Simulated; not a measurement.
## Cost against result

The pair of Ag⁺ (SMILES [Ag+], atom 1) and CS2 (SMILES S=C=S, atoms 2–4), both closed shells, in one local arrangement (a lower one may exist), relaxed at PBE0-D4/def2-TZVP:

```
4
angstrom
Ag 0.2883 0.0747 -2.3406
S -1.1269 -0.2100 -0.3844
C -0.0495 -0.0160 0.7705
S 0.8880 0.1513 1.9545
```

Interaction energies are counterpoise-corrected; the time is that of the whole pair.

Computed with an electronic-structure code (basis: as named in each row); correlated methods freeze the cores. Filled d shells of the heavier atoms are correlated. Core potentials replace the inner electrons of the atoms past krypton. B3LYP uses VWN-RPA correlation. Extrapolation: Hartree–Fock as exp(−7.88 √X), correlation as X^−2.97.

Times are rough, for one single point on 4 threads of a shared host (Arm Neoverse V1).

The estimate by CCSD(T) at an estimated basis limit (MP2 extrapolated from triple and quadruple zeta, plus CCSD(T) − MP2 in triple zeta) is -1.369 eV.

```
   method        basis  time (s)  interaction energy (eV)  method less estimate
    SPW92     def2-SVP   under 1                   -1.998                -0.629
   PBE-D4     def2-SVP   under 1                   -1.553                -0.184
  PBE0-D4     def2-SVP         1                   -1.316                 0.053
  CCSD(T)     def2-SVP         2                   -0.979                 0.390
   PBE-D4  def2-TZVPPD         2                   -1.671                -0.302
revPBE-D4  def2-TZVPPD         2                   -1.534                -0.166
  BLYP-D4  def2-TZVPPD         2                   -1.647                -0.278
  PBE0-D4  def2-TZVPPD         2                   -1.443                -0.075
 B3LYP-D4  def2-TZVPPD         3                   -1.480                -0.111
 HSE06-D4  def2-TZVPPD         3                   -1.443                -0.074
r2SCAN-D4  def2-TZVPPD         4                   -1.590                -0.221
   B2PLYP  def2-TZVPPD         4                   -1.308                 0.061
  wB97M-V     def2-SVP         5                   -1.216                 0.153
  wB97X-V  def2-TZVPPD         6                   -1.304                 0.065
   B97M-V  def2-TZVPPD         7                   -1.463                -0.094
  wB97M-V  def2-TZVPPD         8                   -1.313                 0.056
      MP2  def2-QZVPPD         9                   -1.411                -0.043
  CCSD(T)  def2-TZVPPD        27                   -1.166                 0.203
```

The T1 diagnostic stays at or below 0.021.
